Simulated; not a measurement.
All-electron atom: Hf4+ in [Kr] 4d10 4f14 5s2 5p5 6s1 (not the ground configuration).

Method: scalar-relativistic Kohn-Sham, B86b exchange with PBE correlation, spin-unpolarised, spherical densities, finite nucleus; Fermi nuclear charge, rms radius 5.347 fm; computed with a radial shooting solver on a logarithmic mesh with Libxc functionals.

Energy parts (eV):
part                       energy
total                  -410156.56
kinetic                 449269.46
electron-nucleus      -1008464.96
Hartree                 157399.00
exchange-correlation     -8360.06

Orbitals (lengths in bohr, moments of r in powers of bohr):
orbital	occ.	eigenvalue (eV)	<1/r>
1s	2	-65319.95	83.79
2s	2	-11211.66	19.57
2p	6	-9852.440	17.85
3s	2	-2591.514	7.239
3p	6	-2185.256	6.713
3d	10	-1703.919	6.351
4s	2	-560.4102	3.065
4p	6	-427.1436	2.791
4d	10	-254.7381	2.474
4f	14	-64.6103	1.934
5s	2	-113.8575	1.193
5p	5	-81.1190	1.016
5d	0	-42.7722	0.7319
5f	0	-17.9791	0.3644
6s	1	-37.6895	0.5073
6p	0	-29.4799	0.4328
7s	0	-18.5784	0.2816

The highest occupied level is 6s at -37.690 eV. The configuration is held as typed, so some empty levels lie below it. The density falls to 0.001 e/bohr^3 at r = 3.65 bohr. Summed over all electrons, <r^2> = 33.45 bohr^2, which gives a Langevin (diamagnetic) susceptibility term of -26.5 x 10^-6 cm^3/mol. The electron density at the nucleus is 1.283e+06 e/bohr^3 (large components only).

Run time: the calculation behind this needed 0.18 s on one thread of Intel Xeon Platinum 8488C. The host was shared with other jobs.
